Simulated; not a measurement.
The numbers below are computed, except where a source is named.
The seaborgium ion Sg3+, configuration [Rn] 5f14 6d3.

Code: a radial shooting solver on a logarithmic mesh with Libxc functionals. Model: Dirac Kohn-Sham, PBE, spin-unpolarised, spherical densities, point nucleus; open shells fill j = l - 1/2 first.

Energy parts (eV):
| part | energy |
|---|---|
| total | -1110944.57 |
| kinetic | 1519772.17 |
| electron-nucleus | -3013876.84 |
| Hartree | 400292.06 |
| exchange-correlation | -17131.96 |

Orbitals (lengths in bohr, moments of r in powers of bohr; <r^-3> diverges for s and p1/2):
orbital	occ.	eigenvalue (eV)	<r^4>	<r^-3>	<1/r>
1s1/2	2	-165967.8	8.679e-08	-	165.8
2s1/2	2	-32862.79	0.00001085	-	43.44
2p1/2	2	-31788.41	5.907e-06	-	43.14
2p3/2	4	-23791.93	0.00001510	59880	26.91
3s1/2	2	-8675.263	0.0003885	-	15.37
3p1/2	2	-8195.568	0.0003211	-	15.21
3p3/2	4	-6285.688	0.0006324	15840	10.88
3d3/2	4	-5587.533	0.0003854	2858	10.78
3d5/2	6	-5240.823	0.0004608	1994	10.07
4s1/2	2	-2412.137	0.007416	-	6.554
4p1/2	2	-2189.165	0.007309	-	6.416
4p3/2	4	-1657.318	0.01318	4516	4.943
4d3/2	4	-1323.640	0.01280	788.1	4.773
4d5/2	6	-1233.379	0.01483	531.7	4.521
4f5/2	6	-794.0940	0.01285	141.6	4.297
4f7/2	8	-768.1960	0.01378	129.7	4.203
5s1/2	2	-605.2184	0.1138	-	2.998
5p1/2	2	-510.5562	0.1286	-	2.875
5p3/2	4	-365.6288	0.2344	1221	2.304
5d3/2	4	-231.6530	0.3351	187.6	2.091
5d5/2	6	-210.6859	0.3956	123.7	1.987
5f5/2	6	-58.3426	1.355	21.16	1.542
5f7/2	8	-54.6407	1.533	18.85	1.499
6s1/2	2	-117.6187	2.411	-	1.274
6p1/2	2	-87.2095	3.555	-	1.150
6p3/2	4	-61.8372	7.727	198.2	0.9076
6d3/2	3	-29.7487	29.25	17.15	0.6566
6d5/2	0	-27.8927	36.03	10.79	0.6187
7s1/2	0	-29.5957	76.09	-	0.4972
7p1/2	0	-22.7956	136.3	-	0.4270
7p3/2	0	-19.0984	246.2	31.45	0.3631

The highest occupied level is 6d3/2 at -29.749 eV. For comparison, the ionisation energy in NIST's Atomic Spectra Database is 35.5 eV (semi-empirical). In exact Kohn-Sham theory the highest level is minus the ionisation energy, but local and semilocal functionals leave it too shallow, through self-interaction and a potential that decays too fast; potentials with the right tail come closer.

Beside tabulated values, note that spin-unpolarised runs miss the spin-polarisation part of the exchange energy of open shells.

Run time: the calculation behind this took 0.33 s on one thread (processor not recorded).
